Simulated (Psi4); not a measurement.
C4F5, charge +1, singlet, at a GFN2-xTB geometry (a state made from the parent by changing its charge); Psi4 with M06-2X/3-21G.

A correct input:

Here is a job for Psi4.
```
memory 2 GB

molecule {
1 1
  F     2.74319844    0.80424423    0.24597175
  C     1.89924300   -0.14719018    0.45865476
  F     2.36405156   -1.08724520    1.20896925
  C     0.64006218   -0.09860538    0.05832470
  C    -0.52668321   -0.19666362   -0.59364375
  F    -0.63406909   -0.77543006   -1.77271807
  C    -1.74391453    0.32039394   -0.05729816
  F    -2.85123199    0.23536623   -0.66027478
  F    -1.80108722    0.90444162    1.06736016
}

set basis 3-21g

energy('m06-2x')
print_variables()
```

It converges to -647.36108 Eh.

Edit:
```diff
-energy('m06-2x')
+energy('m066-2x')
 print_variables()
```

Question: Predict the outcome of the edited job.

Answer: The functional is misspelt as m066-2x. The program stops before any SCF cycle: `psi4.driver.p4util.exceptions.MissingMethodError: Method=m066-2x is not available for any derivative level. Did you mean? m05-2x m062x m06-2x`.

Edit:
```diff
-memory 2 GB
+memory 2 MB
```

Question: What does the program do after this edit?

Answer: The memory is far too small. The program stops before any SCF cycle: `psi4.driver.p4util.exceptions.ValidationError: set_memory(): Requested 1.91 MiB (2.0 MB); minimum 250 MiB (263 MB). Please, sir, I want some more.`.

Edit:
```diff
-set basis 3-21g
+set basis 3-211g
```

Question: What happens when this is run?

Answer: The basis name is misspelt as 3-211g. The program stops before any SCF cycle: `psi4.driver.qcdb.exceptions.BasisSetNotFound: BasisSet::construct: Unable to find a basis set for atom 1 for key BASIS among:`.

Edit:
```diff
-  F     2.36405156   -1.08724520    1.20896925
+F     2,36405156   -1.08724520    1.20896925
```

Question: What happens when this is run?

Answer: A coordinate of atom 3 has a decimal comma. The program stops before any SCF cycle: `qcelemental.exceptions.MoleculeFormatError: Unprocessable Molecule remnants under [psi4, xyz, xyz+, psi4+]:`.
